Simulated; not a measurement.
Reactions of CH$_{3}$FZn, SMILES `F[CH2][ZnH]`.

Gas-phase electronic energies from the program, PBE0-D4/def2-TZVP geometries. CCSD(T)/CBS is the MP2 limit (def2-TZVPP, def2-QZVPP) plus CCSD(T) − MP2 in def2-TZVPP, frozen cores. This one scheme is used for every species. Functionals use def2-TZVPP. Scalar relativity is left out up to krypton. Each species was taken in one conformer, which may not be the lowest.

```csv
reaction,r2SCAN-D4 (eV),MP2/CBS(def2) (eV),HF/CBS(def2) (eV),B2PLYP (eV)
`F[CH2][ZnH]` + `O[SiH2][NH][AlH2]` → `O[SiH2][NH][ZnH]` + `F[CH2][AlH2]`,0.52,0.52,0.50,0.55
`F[CH2][ZnH]` + CH₃SH → `CS[CH2][ZnH]` + H–F,-0.67,-0.95,-0.41,-0.61
`F[CH2][ZnH]` + `CCCCS` → `S[CH2][ZnH]` + `CCCCF`,-0.33,-0.33,-0.33,-0.31
`F[CH2][ZnH]` + `C#CBF` → `C#C[BH][ZnH]` + difluoromethane,1.65,1.84,1.68,1.74
```

Give the CCSD(T)/CBS values in the same order. (An estimate is asked.)

The program gave: 0.50, -0.79, -0.32, 1.75 eV.

Largest T1 diagnostic: 0.016, for `C#C[BH][ZnH]`.

Wall times of runs on species here: PBE0-D4/def2-TZVP vibrational analysis (12 runs), 1.2 s to 4.7 min each. They ran on 2 to 4 threads of various AMD EPYC, Arm Neoverse and Intel Xeon processors (where recorded). Some shared hosts; development build.
